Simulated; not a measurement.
## Telling isomers of CH2BGa apart by their spectra

These gas-phase data were calculated for one isomer of CH2BGa at PBE0-D4/def2-TZVP (harmonic, unscaled wavenumbers; equilibrium rotational constants with average atomic masses):

```
rotational constants            : 39.63, 4.927, 4.382 GHz
all wavenumbers above 1500 cm⁻¹ : 3295, 2826, 1587
dipole moment                   : 0.51 D (PBE0/def2-TZVPD)
```

Candidates:

(1) `C=[B][Ga]`, a singlet
(2) `B=[CH][Ga]`, a singlet

Task: Which structure fits?

Result: Candidate (2). The band at 2826 cm⁻¹ lies where the B–H stretch is expected; (1) has no mode between 2350 and 2900 cm⁻¹.

The same quantities for all candidates:

|  | rotational constants (GHz) | wavenumbers above 1500 cm⁻¹ | dipole (D) | E above the lowest, PBE0-D4/def2-TZVP (kcal/mol) |
| --- | --- | --- | --- | --- |
| (1) | 299.4, 2.73, 2.706 | 3206, 3136, 1539 | 0.61 | 19.7 |
| (2) | 39.63, 4.927, 4.382 | 3295, 2826, 1587 | 0.51 | 0.0 |

Harmonic stretches to hydrogen usually lie a few per cent above observed fundamentals. Each candidate is one conformer. Programs: an electronic-structure code.

Timing: 6 timed runs behind this (inputs of 5 atoms) took 2.4 to 41 s of wall time each (median 13 s), on 2 threads of Arm Neoverse V1. Launch command: `dft run input.yaml --threads 2 --pin off --max-ram 4350MiB --events-out events.jsonl --progress --plain --runs-dir runs`. The hosts were shared with other jobs. The program was a development build.
